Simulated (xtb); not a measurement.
C$_{2}$H$_{6}$N, charge -1, singlet, at a GFN2-xTB geometry (a state made from the parent by changing its charge).

The xtb input:
```
$ xtb mol.xyz --gfn 1 --chrg -1 --json

# file mol.xyz
9

C      1.15126027    -0.02803596     0.09348574
N     -0.03481890     0.23113525    -0.59367634
C     -1.13380050    -0.08786566     0.20421031
H      1.29868286    -1.11798318     0.42434344
H      1.28649461     0.55232835     1.07535851
H      2.01823511     0.22309803    -0.53461814
H     -1.19146085    -1.18318258     0.54500548
H     -2.06932891     0.11607341    -0.33655174
H     -1.20364910     0.48712896     1.19602055
```

Task: What does this run give for the HOMO-LUMO gap, total energy, partial charges in atom order?

Result: 
The HOMO-LUMO gap is 4.09 eV. The total energy is -10.7790 Eh and the partial charges in atom order is C1 0.14, N2 -0.76, C3 0.14, H4 -0.09, H5 -0.09, H6 -0.07, H7 -0.09, H8 -0.07, H9 -0.09.
